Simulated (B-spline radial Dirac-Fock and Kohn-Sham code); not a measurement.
## 2p3/2 emission of No⁶⁺

System: No⁶⁺, [Rn] 5f10.

Input file task.json (cfg lists n, l and occupation; rrms is the nuclear radius in fm):

```json
{"items": [{
  "Z": 102,
  "q": 6,
  "cfg": [[1, 0, 2], [2, 0, 2], [2, 1, 6], [3, 0, 2], [3, 1, 6], [3, 2, 10], [4, 0, 2], [4, 1, 6], [4, 2, 10], [4, 3, 14], [5, 0, 2], [5, 1, 6], [5, 2, 10], [5, 3, 10], [6, 0, 2], [6, 1, 6]],
  "A": 259,
  "rrms": 5.8989,
  "do": ["binding", "quiet", "decay"],
  "holes": ["K", "L1", "L2", "L3", "M1", "M2", "M3", "M4", "M5", "N1", "N2", "N3", "N4", "N5", "N6", "N7"]
}]}
```

Launch: `python xray_run.py task.json out`

Level of theory: independent-particle rates on relativistic LDA orbitals of the hole state (multipoles up to L = 3, Coulomb Auger matrix elements, transition energies from Dirac-Fock); a radial finite-basis atomic code.

| line | multipole | energy (eV) | rate (s⁻¹) | share (%) |
| --- | --- | --- | --- | --- |
| L3-M1 | E1 | 14164.8 | 4.60e+14 | 5.23 |
| L3-M2 | E2 | 14610.4 | 6.19e+12 | 0.0703 |
| L3-M3 | E2 | 16137.0 | 5.76e+12 | 0.0655 |
| L3-M4 | E1 | 16818.7 | 6.57e+14 | 7.47 |
| L3-M5 | E1 | 17104.1 | 5.76e+15 | 65.4 |
| L3-N1 | E1 | 19746.2 | 1.20e+14 | 1.36 |
| L3-N4 | E1 | 20701.0 | 1.37e+14 | 1.56 |
| L3-N5 | E1 | 20775.0 | 1.28e+15 | 14.5 |
| L3-N6 | E2 | 21204.4 | 2.59e+12 | 0.0294 |
| L3-N7 | E2 | 21224.5 | 1.41e+13 | 0.160 |
| L3-O1 | E1 | 21357.2 | 3.35e+13 | 0.380 |
| L3-O4 | E1 | 21688.2 | 3.04e+13 | 0.346 |
| L3-O5 | E1 | 21704.8 | 2.84e+14 | 3.23 |
| L3-P1 | E1 | 21795.8 | 7.65e+12 | 0.0869 |
| L3-O7 | E2 | 21855.1 | 1.76e+12 | 0.0200 |

The listed lines hold 100.0 % of the radiative rate. The radiative width is 5.79 eV in the length form and 5.88 eV in the velocity form; the two differ because the transition energies are not eigenvalue differences of the potential that gave the orbitals.

Values without a named source are computed, but for edge energies of neutral atoms, which are taken from tables.
